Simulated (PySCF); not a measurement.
## Magnetisability: SMILES C(/C)(Br)=C\CC#N, C₅H₆BrN

Cartesian coordinates in Å; atom numbers follow the order of the lines, from 1:
```xyz
13

C     2.215    0.113    0.010
C     0.816   -0.369    0.177
Br    0.678   -1.899    1.330
C    -0.255    0.155   -0.399
C    -1.673   -0.310   -0.253
C    -2.474    0.751    0.311
N    -3.086    1.606    0.758
H     2.635    0.392    0.976
H     2.838   -0.680   -0.405
H     2.247    0.974   -0.653
H    -0.116    1.020   -1.034
H    -2.088   -0.567   -1.234
H    -1.741   -1.185    0.399
```

Level of theory: GIAO CAM-B3LYP/pcSseg-1 magnetisability, rotational g tensor and spin-rotation constants, non-relativistic, gas phase in PySCF 2.14.0. Geometry: GFN2-xTB.

The calculation is non-relativistic, which matters for the atoms heavier than Zn.

Question: How diamagnetic is it, and how anisotropic?

Answer: Isotropic -1348 × 10⁻³⁰ J/T², or -81.2 × 10⁻⁶ cm³/mol; principal values -1478, -1304, -1263 × 10⁻³⁰ J/T², anisotropy 198 × 10⁻³⁰ J/T² (root of half the summed squared differences of the principal values). The susceptibility is in cgs units.

Question: Split it along the inertial axes a, b, c into diamagnetic and paramagnetic parts about the centre of mass, with the quadrupole moment.

Answer: 
```tsv
axis	χ (10⁻⁶ cm³/mol)	diamagnetic (10⁻⁶ cm³/mol)	paramagnetic (10⁻⁶ cm³/mol)	summed x² of all electrons (Å²)	quadrupole Θ (D Å)
a	-81.9	-508.5	426.6	274.3	-18.52
b	-77.5	-1282.5	1205.0	91.8	+13.59
c	-84.2	-1553.3	1469.1	28.0	+4.93
```
Anisotropies 2χaa − χbb − χcc = -2.1 and 2χbb − χaa − χcc = +11.1 × 10⁻⁶ cm³/mol. Θ is traceless in Buckingham's convention.

Question: And the rotational g tensor?

Answer: 
```tsv
axis	rotational constant (GHz)	g	nuclear part	electronic part
a	2.9978	-0.0150	0.5858	-0.6008
b	0.9234	-0.0147	0.5080	-0.5228
c	0.7630	-0.0079	0.5186	-0.5266
```
Asymmetric top; isotopes 79Br, 12C, 1H, 14N; no vibrational averaging.

The PySCF run behind this (13 atoms in its input) took 45 s of wall time on one thread of Arm Neoverse V1, with a peak memory of 0.94 GiB. The host was shared with other jobs, which can slow a run.
